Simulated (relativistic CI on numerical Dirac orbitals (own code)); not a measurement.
# Fr LXXII: computed level list

Computed by Dirac-Coulomb-Breit CI, orbitals from a KLI potential per configuration, QED by a radiative potential, unscaled Slater integrals (own radial code, finite nucleus).

Configurations in the expansion (outside the closed core [Ne]): 3s2 3p4, 3s2 3p3 3d, 3s 3p5, 3p6, 3s 3p4 3d, 3s 3p3 3d2, 3p5 3d, 3s2 3p2 3d 4p, 3s2 3p3 4s, 3s 3p3 3d 4s, 3p5 4s, 3s2 3p3 4p, 3s2 3p2 3d2, 3s2 3p 3d3, 3s 3p2 3d3, 3s2 3p 3d2 4s, 3s2 3p 3d2 4p, 3p4 3d2, 3p3 3d3, 3p3 3d2 4s, 3p3 3d2 4p. Double excitations out of closed p, d and f shells are left out; levels of such configurations are missing from the list, as are those of other unlisted configurations, and high levels can miss mixing partners.

The lowest level is 3s2 3p4 3P_2, with 67 % of that term; Hund's rules for 3s2 3p4 give 3P with J = 2, in agreement.

```csv
No.,Configuration,Term,J,E (10³ cm⁻¹),%,Next component (%),jj configuration (%)
1,3s2 3p4,3P,2,0.0,67,32 1D,3p3/2^2 (100)
2,3s2 3p4,1S,0,199.0,65,34 3P,3p3/2^2 (99)
3,3p3(2P°) 3d,3D°,2,2334.0,32,29 3F°,3p3/2 3d3/2 (100)
4,3p3(2P°) 3d,3D°,1,2424.1,35,27 3P°,3p3/2 3d3/2 (99)
5,3p3(2P°) 3d,3F°,3,2425.5,27,22 3G°,3p3/2 3d3/2 (99)
6,3p3(2P°) 3d,3P°,0,2425.8,64,25 5D°,3p3/2 3d3/2 (100)
7,3p3(2P°) 3d,3F°,4,3741.2,51,24 5D°,3p3/2 3d5/2 (100)
8,3p3(2D°) 3d,3D°,2,3824.1,34,29 3P°,3p3/2 3d5/2 (99)
9,3p3(2P°) 3d,3D°,3,4003.2,46,20 1F°,3p3/2 3d5/2 (99)
10,3p3(4S°) 3d,3D°,1,4121.7,33,29 3P°,3p3/2 3d5/2 (99)
11,3p2(1S) 3d2(3F),3F,2,4774.4,41,22 5G,3p1/2^2 3d3/2^2 (100)
12,3p2(3P) 3d2(1S),3P,0,5034.0,59,26 5D,3p1/2^2 3d3/2^2 (99)
13,3s2 3p4,3P,1,6215.1,99,,3p1/2 3p3/2^3 (99)
14,3p2(1S) 3d2(3F),3F,3,6238.5,33,21 5G,3p1/2^2 3d3/2 3d5/2 (99)
15,3s2 3p4,1D,2,6306.2,67,32 3P,3p1/2 3p3/2^3 (99)
16,3p2(1S) 3d2(3P),3P,2,6348.4,23,19 3F,3p1/2^2 3d3/2 3d5/2 (99)
17,3p2(1S) 3d2(1G),1G,4,6394.6,26,24 3F,3p1/2^2 3d3/2 3d5/2 (99)
18,3p2(1S) 3d2(3P),3P,1,6403.8,38,31 5D,3p1/2^2 3d3/2 3d5/2 (99)
19,3p2(1S) 3d2(3F),3F,4,7789.8,32,16 3G,3p1/2^2 3d5/2^2 (99)
20,3p2(1S) 3d2(3P),3P,2,7887.1,22,19 3F,3p1/2^2 3d5/2^2 (99)
21,3s 3p5,3P°,2,8145.2,85,7 3s2 3p3 3d 3P°,3s 3p3/2^3 (85)
22,3p2(3P) 3d2(1S),3P,0,8151.4,62,22 1S,3p1/2^2 3d5/2^2 (98)
23,3s 3p5,1P°,1,8317.3,29,20 3s2 3p3 3d 5D°,3p1/2 3p3/2^2 3d3/2 (52)
24,3p3(2D°) 3d,3F°,2,8447.2,44,30 5D°,3p1/2 3p3/2^2 3d3/2 (98)
25,3p3(4S°) 3d,5D°,0,8463.2,54,23 3P°,3p1/2 3p3/2^2 3d3/2 (99)
26,3p3(2D°) 3d,3D°,1,8495.3,40,25 5D°,3p1/2 3p3/2^2 3d3/2 (78)
27,3p3(2D°) 3d,3G°,3,8525.7,36,26 3F°,3p1/2 3p3/2^2 3d3/2 (99)
28,3p3(2D°) 3d,3G°,4,8596.6,50,38 1G°,3p1/2 3p3/2^2 3d3/2 (100)
29,3p3(2P°) 3d,3F°,2,8740.4,68,21 1D°,3p1/2 3p3/2^2 3d3/2 (98)
30,3p3(2D°) 3d,3D°,3,8880.9,35,26 1F°,3p1/2 3p3/2^2 3d3/2 (99)
```

Energies count from the lowest computed level; ° marks odd parity. Percentages are summed over parent terms; the parents shown are those of the largest component, closed shells are left out there. Filled j subshells are mostly left out of the jj labels.

The mean weight of the leading LS term, summed over parents, in these 30 levels is 47 %, and that of the leading jj configuration (from the same eigenvectors) 96 %, so jj coupling describes them better and the LS labels are nominal.

At this charge energies of transitions that change n are usually good to better than 1 %, and those within a shell (Δn = 0) to a few per cent.

LS names give the leading component of a level, which can be under half, so a name can repeat, a term be missing and a line seem to break the LS rules.

The calculation behind this took 1.9 s of wall time on one thread of Arm Neoverse V2. The host was shared with other jobs.
